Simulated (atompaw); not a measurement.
Building the PAW (atompaw) potential for polonium (PBE, scalar-relativistic).

| Quantity | Value |
| --- | --- |
| Element | polonium |
| Generator | atompaw 4.2.0.5 |
| Type | PAW |
| Functional | PBE |
| Relativity | scalar-relativistic |
| Frozen core | [Xe] 4f14 |
| Valence charge | 16 |
| Reference configuration | 5d10 6s2 6p3 (charge +1) |
| Partial waves | 6s (bound): rc 2.05 bohr; 6s channel at -1.1 Ry: rc 2.05 bohr; 6p (bound): rc 2.25 bohr; 6p channel at 4.35 Ry: rc 2.25 bohr; 5d (bound): rc 1.80 bohr; 5d channel at -1.3 Ry: rc 2.25 bohr |
| Local potential | bessel scheme, radius 1.85 bohr |
| Core correction | smooth core density matched at 1.75 bohr |
| Augmentation charge | sinc compensation charge, radius 2.10 bohr; PAW radius 2.25 bohr; waves and projectors: custom rrkj gramschmidtortho |

All-electron outer shells of the reference configuration (PBE, scalar-relativistic, ld1.x):

| shell | level (eV) | outermost node (bohr) | outermost maximum (bohr) |
| --- | --- | --- | --- |
| 5p | -114.76 | 0.47 | 0.83 |
| 5d | -41.77 | 0.50 | 0.99 |
| 6s | -24.98 | 0.96 | 1.77 |
| 6p | -12.97 | 1.10 | 2.24 |

Estimate the cutoffs (Ry, on a coarse ladder) from which the occupation-weighted sum of valence levels, in a spherical-Bessel basis at the reference potential, stays within 10 and 1 mRy of its value at 400 Ry.

45 Ry and 80 Ry.

What does a ghost test show?

No extra level below or beside the all-electron valence levels (s, p, d, f tested).

Is the overlap operator S = 1 + Σ q|β⟩⟨β| positive definite (Bessel basis up to 400 Ry)?

Yes: its lowest eigenvalue is 0.05 (d channel).

Which valence shell sets the plane-wave cutoff?

5d: its level needs 45 Ry to come within 1 mRy, against 8 Ry for 6s.

The atompaw run behind this took 7 s of wall time on one thread (processor not recorded).
